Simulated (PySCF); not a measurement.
# Finite-field polarisability of B⁺ (boron, charge +1)

[He] 2s2, closed-shell 1S. Calculation: PySCF 2.14, in dyall-acv3z (15s9p4d2f, 76 functions); the spin-free X2C one-electron Hamiltonian (Gaussian nucleus). Frozen: 1s2. Energy changes in a uniform field (μhartree):

```tsv
axis	F (au)	HF	MP2	CCSD	CCSD(T)
x	0.0042	-100.254	-94.299	-84.909	-84.909
x	0.0084	-401.067	-377.258	-339.724	-339.724
```

Task: Derive α along x at CCSD(T) from the two fields.

Result: With ΔE = −αF²/2 − γF⁴/24, α = −(16 ΔE(F) − ΔE(2F))/(6F²) = 9.626 bohr³.

Task: And the mean polarisability at each level?

Result: HF 11.37, MP2 10.69, CCSD 9.626, CCSD(T) 9.626 bohr³.
